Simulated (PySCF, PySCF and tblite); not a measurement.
A run on one conformer of C₈H₁₀, numbered as in [CH:1]#[C:2][C@@H:3]1[CH2:4][CH2:5][C@@H:6]2[CH2:7][C@H:8]12, from an ensemble study. The sound level was wB97X-D/pcSseg-1 (IEF-PCM, dimethylsulfoxide) on GFN2-xTB geometries.

Input:

```
{"job": {"xc": "wB97X-D", "basis": "pcSseg-1", "solvent": "dimethylsulfoxide", "scf": {"aux": "sto-3g", "max_cycle": 57}, "kind": "nmr", "pop": false}, "charge": 0, "multiplicity": 1}
C      3.102870     0.566973     0.269239
C      2.003820     0.127914     0.446885
C      0.659775    -0.381801     0.629200
C      0.190647    -1.228199    -0.574292
C     -1.330086    -1.040727    -0.648815
C     -1.585988     0.322492    -0.042621
C     -0.725580     1.453971    -0.520112
C     -0.376269     0.726757     0.744147
H      4.070667     0.945312     0.126216
H      0.634898    -0.984205     1.545723
H      0.665115    -0.859610    -1.484309
H      0.469756    -2.274815    -0.458521
H     -1.695025    -1.116509    -1.674377
H     -1.839625    -1.800499    -0.051517
H     -2.588057     0.533607     0.303040
H     -0.104604     1.315733    -1.390827
H     -1.117436     2.455927    -0.425558
H     -0.443636     1.243995     1.690463
```

Command: OMP_NUM_THREADS=1 python ens_run.py task.json out

Output:

```
final grid: 143384 points
cycle   1  E = -315.9611153957  dE =  1.305e+00  |g| = 5.651e-01  |ddm| = 4.517e+00
cycle   2  E = -316.0662017655  dE = -1.051e-01  |g| = 2.697e-01  |ddm| = 1.122e+00
cycle   3  E = -316.0833212838  dE = -1.712e-02  |g| = 1.418e-01  |ddm| = 4.218e-01
cycle   4  E = -316.0891332666  dE = -5.812e-03  |g| = 4.629e-02  |ddm| = 2.483e-01
cycle   5  E = -316.0896688054  dE = -5.355e-04  |g| = 6.876e-03  |ddm| = 4.625e-02
cycle   6  E = -316.0896872465  dE = -1.844e-05  |g| = 1.947e-03  |ddm| = 1.485e-02
cycle   7  E = -316.0896887374  dE = -1.491e-06  |g| = 5.540e-04  |ddm| = 4.694e-03
cycle   8  E = -316.0896888933  dE = -1.559e-07  |g| = 2.027e-04  |ddm| = 1.124e-03
cycle   9  E = -316.0896889351  dE = -4.176e-08  |g| = 9.241e-05  |ddm| = 4.754e-04
cycle  10  E = -316.0896889501  dE = -1.503e-08  |g| = 3.952e-05  |ddm| = 2.886e-04
cycle  11  E = -316.0896889530  dE = -2.862e-09  |g| = 1.378e-05  |ddm| = 1.443e-04
cycle  12  E = -316.0896889532  dE = -2.015e-10  |g| = 3.420e-06  |ddm| = 4.396e-05
converged SCF energy = -316.0896889532

GIAO shielding tensors (ppm)
atom      isotropic    diamagn.    paramagn.     s11        s22        s33       span
  0 C      147.259     246.038     -98.780     89.985     95.706    256.085    166.100
  1 C      161.441     251.115     -89.674     90.606     97.985    295.732    205.125
  2 C      169.546     244.242     -74.696    158.024    171.586    179.028     21.004
  3 C      160.858     245.936     -85.078    148.086    161.302    173.187     25.101
  4 C      159.934     245.404     -85.470    146.710    163.525    169.566     22.856
  5 C      182.239     258.173     -75.934    155.919    172.319    218.478     62.559
  6 C      178.643     249.339     -70.696    160.625    168.614    206.690     46.065
  7 C      180.544     251.302     -70.758    152.756    171.016    217.861     65.105
  8 H       34.015      43.726      -9.711     28.421     28.624     45.001     16.580
  9 H       34.314      35.935      -1.622     29.404     33.040     40.497     11.093
 10 H       35.588      35.261       0.327     32.490     33.766     40.508      8.018
 11 H       34.972      34.739       0.233     30.885     32.647     41.384     10.499
 12 H       35.309      34.450       0.859     31.564     32.230     42.135     10.571
 13 H       34.927      35.502      -0.575     31.041     32.001     41.738     10.697
 14 H       36.067      39.005      -2.938     29.592     32.692     45.917     16.324
 15 H       36.347      36.733      -0.387     30.442     36.573     42.025     11.583
 16 H       35.770      36.071      -0.301     30.631     32.350     44.330     13.699
 17 H       35.890      39.203      -3.313     29.496     32.963     45.211     15.714
```

**Question.** What is wrong with this calculation, and what did it do to the result?

**Answer.** The setting at fault: fitting basis far too small. Self-consistency was reached. Shieldings averaged over the conformers (ppm), as run and sound:
```csv
atoms,as run,sound
C1,147.3,112.0
C2,161.4,91.8
C3,169.5,155.4
C4,160.9,154.5
C5,159.9,156.0
C6,182.2,165.4
C7,178.6,180.6
C8,180.5,161.2
H1,34.0,29.9
H3,34.3,28.9
H4b,35.6,30.5
H4a,35.0,29.8
H5b,35.3,29.9
H5a,34.9,29.9
H6,36.1,30.4
H7b,36.3,31.5
H7a,35.8,31.4
H8,35.9,30.3
```

Cost (inputs of 18 atoms), on one thread of Intel Xeon 6975P-C: wB97X-D/pcSseg-1 NMR shielding in PySCF, 19 s. The hosts were shared, so the times are rough.
